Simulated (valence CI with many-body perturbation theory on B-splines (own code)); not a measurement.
# Hyperfine factors and g values of Ts XLVII

Computed by valence CI with perturbative core correlation (CI+MBPT): three valence electrons over a frozen Dirac-Fock core [Xe] 4f14, radial functions for each j: 9 s, 9 p, 10 d, 8 f, 5 g, 3 h, 1 i, with the one-electron correlation potential Σ1, the two-electron term Σ2, the three-electron term Σ3, Breit, model QED; selected CI, second order for the rest (own B-spline code, finite nucleus).

The last digits are not significant, and no measured levels were compared; by estimate large intervals hold to a few tenths of a per cent, small ones and those within an open d or f shell to about a per cent. The list stops below the first excitations out of the core. Only levels of the ground parity were solved; by the run's estimate the other parity begins above the list, which can be wrong where configurations are misplaced. The start configuration was taken from a lighter ion of the sequence.

A/g_I is the dipole constant over the nuclear g factor μ/I (μ in nuclear magnetons, uniformly magnetised nucleus), B/Q the quadrupole constant per barn. Both hold the static response of the core; the bare values leave it out. Large factors of s and p1/2 electrons are usually good to 5 to 10 %; those of open d and f shells near neutrality can be off by tens of per cent, and small factors of p3/2, d and f electrons come from cancelling terms and can be off by a factor of two or in sign, in half-filled shells by more. B is blank for J = 1/2, where it vanishes, and for nearly pure S terms. Energies count from the lowest level.

Levels are named by their leading jj configuration (3d3/2^4 stands for four electrons in 3d with j = 3/2), which in mixed levels can hold well under half, so a name can repeat and another be missing. Letters in brackets count levels of one name in rising energy.

| Level | E (eV) | g | A/g_I (MHz) | A/g_I bare | B/Q (MHz/b) | B/Q bare |
| --- | --- | --- | --- | --- | --- | --- |
| (5d3/2^3) J=3/2 | 0.00 | 0.763 | 49200 | 50400 | -44800 | -41900 |
| (5d3/2^2 5d5/2) J=5/2 [a] | 50.21 | 1.064 | 24000 | 27500 | -25200 | -24000 |
| (5d3/2^2 5d5/2) J=3/2 | 51.99 | 1.155 | 17000 | 21600 | -4370 | -3940 |
| (5d3/2^2 5d5/2) J=9/2 | 53.96 | 1.026 | 28200 | 31800 | 41200 | 36400 |
| (5d3/2^2 5d5/2) J=1/2 | 53.98 | 1.773 | -35300 | -26400 |  |  |
| (5d3/2^2 5d5/2) J=7/2 | 54.11 | 1.033 | 27300 | 30800 | 17400 | 15300 |
| (5d3/2^2 5d5/2) J=5/2 [b] | 62.40 | 1.202 | 13300 | 18300 | 70000 | 63600 |
| (5d3/2 5d5/2^2) J=7/2 [a] | 103.50 | 1.145 | 16800 | 20700 | -11100 | -10700 |
| (5d3/2 5d5/2^2) J=9/2 | 105.50 | 1.132 | 18700 | 22900 | 6120 | 4420 |
| (5d3/2 5d5/2^2) J=3/2 [a] | 106.78 | 1.097 | 22300 | 26600 | -37600 | -34300 |
| (5d3/2 5d5/2^2) J=1/2 | 107.84 | 1.554 | -20400 | -14700 |  |  |
| (5d3/2 5d5/2^2) J=5/2 [a] | 107.88 | 1.343 | -930 | 3990 | 40900 | 37200 |
| (5d3/2 5d5/2^2) J=11/2 | 108.81 | 1.086 | 22500 | 26400 | 80700 | 73900 |
| (5d3/2 5d5/2^2) J=7/2 [b] | 111.51 | 1.077 | 23700 | 27700 | 18500 | 17700 |
| (5d3/2 5d5/2^2) J=5/2 [b] | 111.65 | 1.071 | 24800 | 29000 | -14700 | -13400 |
| (5d3/2 5d5/2^2) J=3/2 [b] | 118.64 | 0.848 | 44100 | 46900 | 55500 | 51000 |

Timing: the calculation behind this took 73 s (wall time) on one thread of Arm Neoverse V1. The host was shared with other jobs.
